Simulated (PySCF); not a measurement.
**Finite-field polarisability of Ir⁺ (iridium, charge +1)**

[Xe] 4f14 5d7 6s1, high-spin 5F determinant. Computed with PySCF 2.14 in ANO-RCC-VTZP (8s7p5d3f1g, 84 functions), with scalar relativity by spin-free X2C-1e. Frozen: [Xe] 4f14. Energy changes in a uniform field (μhartree):

```csv
axis,F (au),HF,MP2,CCSD,CCSD(T)
x,0.0026,-100.305,-84.535,-89.436,-88.890
x,0.0052,-401.143,-338.189,-357.712,-355.528
y,0.0026,-100.305,-84.535,-89.431,-88.884
y,0.0052,-401.143,-338.189,-357.712,-355.528
z,0.0026,-100.305,-84.535,-89.431,-88.884
z,0.0052,-401.136,-338.184,-357.704,-355.521
```

Question: Derive α along x at CCSD(T) from the two fields.

Answer: With ΔE = −αF²/2 − γF⁴/24, α = −(16 ΔE(F) − ΔE(2F))/(6F²) = 26.30 bohr³.

Question: And the mean polarisability at each level?

Answer: HF 29.68, MP2 25.01, CCSD 26.46, CCSD(T) 26.30 bohr³.

Spin-orbit coupling, absent here, splits the open shell strongly.

The basis has no added diffuse functions, which lowers α.
